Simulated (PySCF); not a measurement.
## How methods differ on the ionisation energy of No

No [Rn] 5f14 7s2 (1S) → No⁺ [Rn] 5f14 7s1 (2S), as a difference of total energies. All numbers are calculated (PySCF 2.14, scalar relativity by spin-free X2C-1e, in cc-pVDZ-X2C (9s8p6d4f1g, 100 functions)). Correlated levels: valence: [Xe] 4f14 5d10 frozen. The calculations carry no spin-orbit coupling.

| method | ionisation energy (eV) |
| --- | --- |
| UHF | 5.406 |
| MP2 (valence) | 6.509 |
| SCS-MP2 (valence) | 6.461 |
| CCSD (valence) | 6.324 |
| CCSD(T) (valence) | 6.421 |

Errors of the correlated levels include the incompleteness of this basis and the frozen core.

Question: Which method comes closest to the reference value, and which is furthest?

Answer: The reference is 6.626 eV (measured; NIST Atomic Spectra Database, ionization energies). Closest: MP2 (valence) (error -0.117 eV); furthest: UHF (error -1.220 eV).
